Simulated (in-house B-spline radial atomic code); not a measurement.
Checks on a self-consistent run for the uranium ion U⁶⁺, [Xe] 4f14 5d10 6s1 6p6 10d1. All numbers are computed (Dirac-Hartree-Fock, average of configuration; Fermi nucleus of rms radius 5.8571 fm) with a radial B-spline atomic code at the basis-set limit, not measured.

| orbital | q | ε (Eh) | <1/r> | <r²> | small-component weight |
| --- | --- | --- | --- | --- | --- |
| 1s1/2 | 2 | -4282.42363 | 122.408 | 0.000262034 | 0.12726 |
| 2s1/2 | 2 | -809.49787 | 30.9581 | 0.00385793 | 0.030012 |
| 2p1/2 | 2 | -779.73187 | 30.8792 | 0.00266447 | 0.030128 |
| 2p3/2 | 4 | -638.93587 | 22.7755 | 0.0038265 | 0.025491 |
| 3s1/2 | 2 | -209.99972 | 11.2777 | 0.0249117 | 0.01032 |
| 3p1/2 | 2 | -196.49633 | 11.1748 | 0.0224245 | 0.010265 |
| 3p3/2 | 4 | -163.72076 | 9.04197 | 0.0285122 | 0.0089203 |
| 3d3/2 | 4 | -142.41112 | 8.92443 | 0.0214616 | 0.0087744 |
| 3d5/2 | 6 | -135.81304 | 8.49274 | 0.0230833 | 0.0084338 |
| 4s1/2 | 2 | -57.69788 | 4.82096 | 0.115522 | 0.0037198 |
| 4p1/2 | 2 | -51.57380 | 4.71102 | 0.115372 | 0.0036217 |
| 4p3/2 | 4 | -42.91605 | 4.00239 | 0.141813 | 0.0031413 |
| 4d3/2 | 4 | -33.10610 | 3.81535 | 0.141471 | 0.0029197 |
| 4d5/2 | 6 | -31.50221 | 3.66482 | 0.14999 | 0.0027946 |
| 5s1/2 | 2 | -15.90810 | 2.11655 | 0.501143 | 0.0011615 |
| 5p1/2 | 2 | -13.43390 | 2.01477 | 0.541437 | 0.001081 |
| 5p3/2 | 4 | -11.36939 | 1.76404 | 0.658131 | 0.00092576 |
| 4f5/2 | 6 | -18.57201 | 3.3848 | 0.144221 | 0.0024311 |
| 4f7/2 | 8 | -18.15961 | 3.3284 | 0.148439 | 0.0023797 |
| 5d3/2 | 4 | -7.55740 | 1.55225 | 0.821958 | 0.00074478 |
| 5d5/2 | 6 | -7.23655 | 1.4979 | 0.870464 | 0.00070718 |
| 6s1/2 | 1 | -5.08544 | 0.959066 | 2.15423 | 0.00033244 |
| 6p1/2 | 2 | -4.10943 | 0.881491 | 2.50561 | 0.00028831 |
| 6p3/2 | 4 | -3.64425 | 0.783906 | 3.02089 | 0.00024124 |
| 10d3/2 | 0.4 | -0.43947 | 0.119362 | 150.101 | 1.6906e-05 |
| 10d5/2 | 0.6 | -0.43561 | 0.118142 | 152.853 | 1.6642e-05 |

Electron-electron repulsion V_ee = 9715.9541 hartree.

Problem. What total energy follows from the eigenvalues?

Solution. The eigenvalues count the repulsion twice, so E = Σqε - V_ee = -18325.931 - 9715.954 = -28041.885 hartree; the run printed -28041.885.

Problem. Does the Dirac virial theorem hold?

Solution. For a point nucleus E = -2c²Σq·w, with w the small-component weight. Here Σq·w = 0.74594 and c = 137.0360, so the ratio E/(-2c²Σq·w) is 1.000933; the finite nucleus accounts for the departure from 1.

Problem. What diamagnetic shielding (Lamb formula) and susceptibility (Langevin formula) do the radii give?

Solution. σ = (α²/3)Σq<1/r> = 783.072/(3·137.036²) = 13900 ppm, and χ = -0.79199×10⁻⁶·Σq<r²> = -149.9×10⁻⁶ cm³/mol with Σq<r²> = 189.24 bohr². Both are non-relativistic formulas without the paramagnetism of open shells; for so heavy an element the full relativistic shielding is larger by tens of per cent and can be twice as large.

The run behind this took 1.7 s of wall time on one thread (processor not recorded).
